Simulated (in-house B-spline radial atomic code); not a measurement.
Ionisation energies along the 34-electron series, configuration [Ar] 3d10 4s2 4p4, as differences of self-consistent energies. NIST's values go from ground level to ground level; the uncertainty of those that are theory runs from under 0.1 % in few-electron ions to several per cent in heavy many-electron ones. Computed with a radial B-spline atomic code at the basis-set limit: non-relativistic Hartree-Fock, average of the configuration, point nuclei.

This level leaves out relativity, spin-orbit splitting included, which matters for heavy ions.

```csv
ion,configuration after,ionisation energy (eV),IE/(q+1)² (eV),-ε less Coulomb ΔSCF (eV),tabulated value (eV),tabulated kind,computed minus tabulated (eV)
Tm35+,[Ar] 3d10 4s2 4p3,1527.7,1.1788,0.49538,1542,tabulated theory,-14
Yb36+,[Ar] 3d10 4s2 4p3,1602.3,1.1705,0.4962,1618,tabulated theory,-16
Lu37+,[Ar] 3d10 4s2 4p3,1678.7,1.1625,0.49702,1696,tabulated theory,-17
Hf38+,[Ar] 3d10 4s2 4p3,1756.7,1.155,0.49783,1776,tabulated theory,-19
Ta39+,[Ar] 3d10 4s2 4p3,1836.5,1.1478,0.49863,1857,tabulated theory,-21
W40+,[Ar] 3d10 4s2 4p3,1918.0,1.141,0.49942,1940.6,semi-empirical,-23
Re41+,[Ar] 3d10 4s2 4p3,2001.1,1.1344,0.5002,2025,tabulated theory,-24
Os42+,[Ar] 3d10 4s2 4p3,2086.0,1.1282,0.50097,2112,tabulated theory,-26
Ir43+,[Ar] 3d10 4s2 4p3,2172.6,1.1222,0.50173,2201,tabulated theory,-28
Pt44+,[Ar] 3d10 4s2 4p3,2260.9,1.1165,0.50247,2291,tabulated theory,-30
Au45+,[Ar] 3d10 4s2 4p3,2350.9,1.111,0.50321,2383,tabulated theory,-32
Hg46+,[Ar] 3d10 4s2 4p3,2442.6,1.1057,0.50393,2478,tabulated theory,-35
Tl47+,[Ar] 3d10 4s2 4p3,2536.0,1.1007,0.50464,2574,tabulated theory,-38
Pb48+,[Ar] 3d10 4s2 4p3,2631.1,1.0958,0.50534,2671,tabulated theory,-40
Bi49+,[Ar] 3d10 4s2 4p3,2727.9,1.0912,0.50603,2771,tabulated theory,-43
Po50+,[Ar] 3d10 4s2 4p3,2826.5,1.0867,0.50671,2873,tabulated theory,-47
At51+,[Ar] 3d10 4s2 4p3,2926.7,1.0824,0.50737,2977,tabulated theory,-50
Rn52+,[Ar] 3d10 4s2 4p3,3028.6,1.0782,0.50803,3082,tabulated theory,-53
Fr53+,[Ar] 3d10 4s2 4p3,3132.3,1.0742,0.50867,3190,tabulated theory,-58
Ra54+,[Ar] 3d10 4s2 4p3,3237.6,1.0703,0.5093,3298,tabulated theory,-60
```

Time and hardware: 40 timed runs behind this took 0.04 to 0.14 s of wall time each (median 0.07 s), on one thread (processor not recorded).
